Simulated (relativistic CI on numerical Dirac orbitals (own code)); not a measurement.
Method of calculation: Dirac-Coulomb-Breit CI, orbitals from a KLI potential per configuration, a model potential for QED, unscaled Slater integrals (own radial code, finite nucleus).

The strongest absorption lines from the ground level of an ion, among the configurations computed and to levels below about 359 eV (vacuum wavelength in Å, gf): 40.733 (6.7), 41.608 (0.2), 42.740 (0.15), 51.343 (0.72).

Q: Which ion is it?
A. Hs36+
B. Lv44+
C. Lv42+
D. Cn40+

A: B. Lv44+ has 72 electrons and the ground level 5s²5p⁶5d⁴ ³P0; the strongest line goes to 5s²5p⁶5d³5f ³D°1. The pattern of lines fixes the number of electrons, and along that sequence the line energies rise steadily with the charge (about as its square where n changes within one kind of shell, about linearly where n is kept but much faster in heavy ions where fine structure, which grows about as Z⁴, sets the gap, and irregularly where shells cross), which fixes Z. Configurations outside the model, such as inner-shell arrays, can give stronger lines. At this charge energies of transitions that change n are usually good to better than 1 %, and those within a shell (Δn = 0) to a few per cent.

LS names give the leading component of a level, which can be under half, so a name can repeat, a term be missing and a line seem to break the LS rules.

The calculation behind this took 2.5 s of wall time on one thread of Intel Xeon Platinum 8488C (Sapphire Rapids). The host was shared with other jobs, which can slow a run.
